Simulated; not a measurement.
`Cc1ccccc1O` + `B1CN1` → `CN1BC1` + phenol at 600 K and 1 bar (substitution at a C–C bond).

Gas-phase electronic energies from the program, PBE0-D4/def2-TZVP geometries. CCSD(T)/CBS is the MP2 limit (def2-TZVPP, def2-QZVPP) plus CCSD(T) − MP2 in def2-TZVPP, frozen cores. This one scheme is used for every species. Each species was taken in one conformer, which may not be the lowest.

```json
{"species": "`Cc1ccccc1O`", "CCSD(T)/CBS energy (Eh)": "-346.36212", "H − E (kJ/mol)": "422.7", "S (J/(mol·K))": "463.9"}
{"species": "`B1CN1`", "CCSD(T)/CBS energy (Eh)": "-119.91915", "H − E (kJ/mol)": "176.3", "S (J/(mol·K))": "306.2"}
{"species": "`CN1BC1`", "CCSD(T)/CBS energy (Eh)": "-159.17491", "H − E (kJ/mol)": "263.3", "S (J/(mol·K))": "358.3"}
{"species": "`Oc1ccccc1`", "CCSD(T)/CBS energy (Eh)": "-307.09669", "H − E (kJ/mol)": "335.9", "S (J/(mol·K))": "409.1"}
```

H − E and S are ideal-gas, rigid-rotor, harmonic terms from PBE0-D4/def2-TZVP, for one conformer and one mirror image of each species. 1 Eh = 2625.50 kJ/mol, R = 8.31446 J/(mol·K).

By hand: ΔE, ΔH, ΔS and ΔG.

ΔE = (-159.17491) + (-307.09669) − (-346.36212) − (-119.91915) = 0.00967 Eh = 25.4 kJ/mol. Δ(H − E) = 263.3 + 335.9 − 422.7 − 176.3 = 0.2, so ΔH = 25.6 kJ/mol. ΔS = 358.3 + 409.1 − 463.9 − 306.2 = -2.7 J/(mol·K). ΔG = 25.6 − 600 × (-2.7)/1000 = 27.2 kJ/mol.

By hand: the equilibrium constant, and the temperature at which ΔG would vanish if ΔH and ΔS stayed fixed.

log₁₀ K = −ΔG/(RT ln 10) = -2.4. ΔH and −TΔS have one sign here, so there is no such temperature. One of them is within its doubt of zero, so this could turn.

The number of gas molecules stays the same, so ΔS is small and ΔH decides. A doubt of 5 kJ/mol in ΔE shifts log₁₀ K by 0.4 here. Other conformers and mirror images would add mixing entropy, several J/(mol·K) or more a flexible species. These are equilibria of isolated gas molecules and say nothing of rates. Largest T1 diagnostic: 0.013 (customary marks: 0.02 for closed shells, 0.045 for open ones).

Wall-clock times of runs on species here (7 to 16 atoms): PBE0-D4/def2-TZVPP single point (4 runs), 1.1 to 9.5 s each on 2 threads, plus one NVIDIA H100 GPU for 2 of the runs; CCSD(T)/def2-TZVPP single point (4 runs), 6 to 77 s each on 2 threads, plus one NVIDIA H100 GPU for 2 of the runs; PBE0-D4/def2-TZVP relaxation (4 runs), 7 to 28 s each on 2 threads, plus one NVIDIA H100 GPU for 2 of the runs; CCSD(T)/def2-QZVPP single point, 8.6 min on 2 threads. They ran on various AMD EPYC, Arm Neoverse and Intel Xeon processors. The hosts and some GPUs were shared, so the times are rough. The program was a development build.
